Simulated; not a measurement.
Consider the formal exchange of groups at the Si–F bond: `O[SiH](F)S` + `C=O` → `O=C[SiH](O)S` + H–F.

Program: an electronic-structure code. Geometries: PBE0-D4/def2-TZVP. ΔE: electronic, gas phase. CCSD(T)/CBS is the MP2 limit (def2-TZVPP, def2-QZVPP) plus CCSD(T) − MP2 in def2-TZVPP, frozen cores. This one scheme is used for every species. DFT in def2-TZVPP. B3LYP here is the variant with VWN-RPA as its local correlation; programs differ in this. One conformer a species, not always the lowest.

**Question.** Is it downhill or uphill in electronic energy at CCSD(T)/CBS, and by how much? (Estimate.)

**Answer.** The calculation gave: Uphill: ΔE = +160.4 kJ/mol.

**Question.** What do these levels give: PBE-D4, B3LYP-D4, SCS-MP2/def2-TZVPP, CCSD(T)/def2-TZVPP, HF/CBS(def2), MP2/CBS(def2)? (An estimate is asked.)

**Answer.** The program gave: PBE-D4 145.8, B3LYP-D4 162.1, SCS-MP2/def2-TZVPP 168.7, CCSD(T)/def2-TZVPP 162.4, HF/CBS(def2) 193.0, MP2/CBS(def2) 161.4 kJ/mol.

Largest T1 diagnostic among the species: 0.015.

From PBE to PBE0 (25 % exact exchange), in def2-TZVPP and without D4, ΔE moves by +6.5 kJ/mol. In def2-TZVPP, CCSD(T) changes the Hartree–Fock value by −28.5 kJ/mol (the triples alone add −4.9 kJ/mol) and MP2 changes it by −27.5 kJ/mol.

Wall times of runs on species here (2 to 9 atoms): PBE-D4/def2-TZVPP single point (4 runs), 0.2 to 2.4 s each; CCSD(T)/def2-TZVPP single point (4 runs), 0.25 to 61 s each. They ran on 2 to 4 threads of Arm Neoverse V2 or Intel Xeon Platinum 8488C (where recorded). Some hosts were shared, and the program was a development build.
